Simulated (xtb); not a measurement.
The aim was a calculation of C₂F₃O₂, charge -1, singlet, at a GFN2-xTB geometry (a state made from the parent by changing its charge), atoms displaced at random by about 0.06 Å a coordinate with GFN2-xTB in xtb 6.7.1.

Here is a job for xtb.
```
$ xtb mol.xyz --gfn 2 --chrg -1 --uhf 0 --opt --alpb dmmf --json

# file mol.xyz
7

O      1.37707225    -1.28275319     0.27694730
C      1.06382626    -0.10595560    -0.05464789
O      1.64627122     0.95054722    -0.15442258
C     -0.52313118     0.07393467     0.00939183
F     -1.17729794    -0.37463360     1.01798448
F     -0.92851434     1.34128648    -0.20444083
F     -1.19846064    -0.48932009    -1.12308030
```

The log (banner, timings and long lists left out):

```
   ID    Z sym.   atoms
    1    8 O      1, 3
    2    6 C      2, 4
    3    9 F      5-7

           -------------------------------------------------
          |                Calculation Setup                |
           -------------------------------------------------

########################################################################
[ERROR] Program stopped due to fatal error
-2- Could not setup defaults
-1- solv_model_loadInternalParam: solvent: 'dmmf' is not parametrized
########################################################################
```

### Question
Why isn't this the intended calculation, and what should change?

### Answer
The solvent name is misspelt. The program stops before any SCF cycle: `-1- solv_model_loadInternalParam: solvent: 'dmmf' is not parametrized`. Mend: a solvent from the ALPB list, or none as in the mended run.
```diff
-$ xtb mol.xyz --gfn 2 --chrg -1 --uhf 0 --opt --alpb dmmf --json
+$ xtb mol.xyz --gfn 2 --chrg -1 --uhf 0 --opt --json
```
The mended run converges to -26.88003 Eh.
